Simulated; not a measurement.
Program: an electronic-structure code.

The input (input.yaml):

```yaml
crystal:
  periodic: [false, false, false]
  atoms:
    - { symbol: O, position_ang: [-2.181019, 0.508343, 0.843448] }
    - { symbol: C, position_ang: [-1.688643, -0.555252, -0.062383] }
    - { symbol: Si, position_ang: [0.196866, -0.858798, 0.023372] }
    - { symbol: P, position_ang: [0.736906, -2.619356, -1.246618] }
    - { symbol: C, position_ang: [1.135736, 0.680016, -0.521148] }
    - { symbol: Si, position_ang: [0.594456, 2.301841, 0.267385] }
    - { symbol: H, position_ang: [-1.989213, 0.096834, 1.767644] }
    - { symbol: H, position_ang: [-2.240707, -1.507234, 0.106151] }
    - { symbol: H, position_ang: [-1.96711, -0.215834, -1.079001] }
    - { symbol: H, position_ang: [0.503337, -1.100859, 1.422173] }
    - { symbol: H, position_ang: [2.020813, -2.727199, -0.671062] }
    - { symbol: H, position_ang: [0.20438, -3.539654, -0.318681] }
    - { symbol: H, position_ang: [2.202428, 0.528163, -0.305799] }
    - { symbol: H, position_ang: [1.062187, 0.782957, -1.612168] }
    - { symbol: H, position_ang: [-0.657696, 2.754504, -0.289479] }
    - { symbol: H, position_ang: [1.59296, 3.317431, 0.018875] }
    - { symbol: H, position_ang: [0.455319, 2.153798, 1.697389] }
basis:
  gaussian: { orbitals: STO-3G }
hamiltonian:
  xc: b3lyp
md:
  timestep: 1.0
  n_steps: 25
  ensemble: langevin
  temperature: 200.0
  initial_velocities: maxwell_boltzmann
  seed: 20537
scf:
  lower_state_search: "off"
```

Run as:

```bash
$ dft run input.yaml --threads 1 --pin off --max-ram 2048MiB --backend cpu --events-out ev --progress --plain --runs-dir out
```

Task: What does the program answer?

Result: The input was rejected before any iteration.

```
Error: YAML parse error: error: line 28 column 13: unknown variant `langevin`, expected one of nve, nve_milne, nvt_langevin, nvt_nose_hoover, npt_langevin
  --> <input>:28:13
   |
26 |   timestep: 1.0
27 |   n_steps: 25
28 |   ensemble: langevin
   |             ^ unknown variant `langevin`, expected one of nve, nve_milne, nvt_langevin, nvt_nose_hoover, npt_langevin
29 |   temperature: 200.0
30 |   initial_velocities: maxwell_boltzmann
```

Time and hardware: the B3LYP/STO-3G dynamics run behind this (17 atoms in its input) lasted 0.02 s of wall time on one thread of Arm Neoverse V1. The host was shared with other jobs. The program was a development build.
